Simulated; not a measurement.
Reaction (ligand exchange at the Si–O bond): `O[SiH2]C=S` + NH₃ → `N[SiH2]C=S` + H₂O

Isolated molecules relaxed with PBE0-D4/def2-TZVP; ΔE leaves out vibrations. CCSD(T)/CBS adds triple-zeta CCSD(T) − MP2 to the extrapolated MP2 energy (def2 sets, frozen cores). This one scheme is used for every species. Functionals use def2-TZVPP. B3LYP here is the variant with VWN-RPA as its local correlation; programs differ in this. HSE06 is defined as in plane-wave codes. One conformer a species, not always the lowest.

`O[SiH2]C=S`:

Z-matrix (Å, degrees):
```
Si
C 1 1.886
O 1 1.634 2 107.6
H 1 1.486 2 108.5 3 -120.9
H 1 1.486 2 108.4 3 120.9
S 2 1.614 1 120.1 3 -0.1
H 2 1.093 1 121.1 3 180.0
H 3 0.968 1 112.2 2 0.1
```

NH₃:

Z-matrix (Å, degrees):
```
N
H 1 1.013
H 1 1.013 2 107.1
H 1 1.013 2 107.1 3 -114.5
```

`N[SiH2]C=S`:

```xyz
9

N    -1.122   -0.689    0.681
Si    0.372    0.120    0.609
C     0.749    0.401   -1.214
S    -0.283    0.057   -2.404
H    -1.666   -0.738   -0.168
H    -1.676   -0.776    1.514
H     0.409    1.460    1.268
H     1.496   -0.665    1.191
H     1.722    0.829   -1.477
```

H₂O:

Cartesian coordinates in Å:
```
O 0.059 0.385 -0.007
H 0.361 -0.240 0.656
H -0.420 -0.144 -0.649
```

```json
{"level": "revPBE-D4", "ΔE (kJ/mol)": "44.8", "difference from CCSD(T)/CBS": "-1.3"}
{"level": "PBE0-D4", "ΔE (kJ/mol)": "45.6", "difference from CCSD(T)/CBS": "-0.5"}
{"level": "B3LYP-D4", "ΔE (kJ/mol)": "48.3", "difference from CCSD(T)/CBS": "2.2"}
{"level": "r2SCANh-D4", "ΔE (kJ/mol)": "49.9", "difference from CCSD(T)/CBS": "3.8"}
{"level": "r2SCAN0-D4", "ΔE (kJ/mol)": "48.9", "difference from CCSD(T)/CBS": "2.8"}
{"level": "HSE06-D4", "ΔE (kJ/mol)": "45.6", "difference from CCSD(T)/CBS": "-0.5"}
{"level": "r2SCAN", "ΔE (kJ/mol)": "51.3", "difference from CCSD(T)/CBS": "5.2"}
{"level": "HSE06", "ΔE (kJ/mol)": "47.2", "difference from CCSD(T)/CBS": "1.1"}
{"level": "CAM-B3LYP", "ΔE (kJ/mol)": "50.8", "difference from CCSD(T)/CBS": "4.7"}
{"level": "RPA@PBE/def2-TZVPP", "ΔE (kJ/mol)": "49.5", "difference from CCSD(T)/CBS": "3.4"}
{"level": "HF/def2-SVP", "ΔE (kJ/mol)": "46.5", "difference from CCSD(T)/CBS": "0.4"}
{"level": "CCSD(T)/def2-SVP", "ΔE (kJ/mol)": "47.4", "difference from CCSD(T)/CBS": "1.3"}
{"level": "MP2/def2-TZVPP", "ΔE (kJ/mol)": "48.0", "difference from CCSD(T)/CBS": "1.9"}
{"level": "SCS-MP2/def2-TZVPP", "ΔE (kJ/mol)": "49.5", "difference from CCSD(T)/CBS": "3.4"}
{"level": "MP2/def2-QZVPP", "ΔE (kJ/mol)": "46.4", "difference from CCSD(T)/CBS": "0.3"}
{"level": "SCS-MP2/def2-QZVPP", "ΔE (kJ/mol)": "47.9", "difference from CCSD(T)/CBS": "1.8"}
{"level": "CCSD(T)/CBS", "ΔE (kJ/mol)": "46.1", "difference from CCSD(T)/CBS": "0"}
```

Largest T1 diagnostic among the species: 0.015.

In def2-TZVPP, CCSD(T) changes the Hartree–Fock value by −3.6 kJ/mol (the triples alone add +0.2 kJ/mol) and MP2 changes it by −4.4 kJ/mol. Leaving LDA and LC-ωPBE aside and taking each functional with its dispersion term where it has one, the values, not all of them listed here, spread over 7.6 kJ/mol, from revPBE-D4 to B97M-V.

CCSD(T)/CBS has its own doubt, a few kJ/mol and more with outer-core shells, so smaller differences from it don't rank the levels.

Wall times of runs on species here (3 to 9 atoms): revPBE-D4/def2-TZVPP single point (4 runs), 0.2 to 3.2 s each; PBE-D4/def2-TZVPP single point (4 runs), 0.25 to 3.7 s each; B3LYP-D4/def2-TZVPP single point (4 runs), 0.25 to 6 s each; CCSD(T)/def2-QZVPP single point (2 runs), 1.4 to 10 s each; PBE0-D4/def2-TZVP relaxation (4 runs), 0.8 to 40 s each; PBE0-D4/def2-TZVP vibrational analysis (4 runs), 0.8 s to 2.4 min each. They ran on 2 threads of AMD EPYC 7R13 or Arm Neoverse V1 (where recorded). Some hosts were shared with other jobs. The program was a development build.
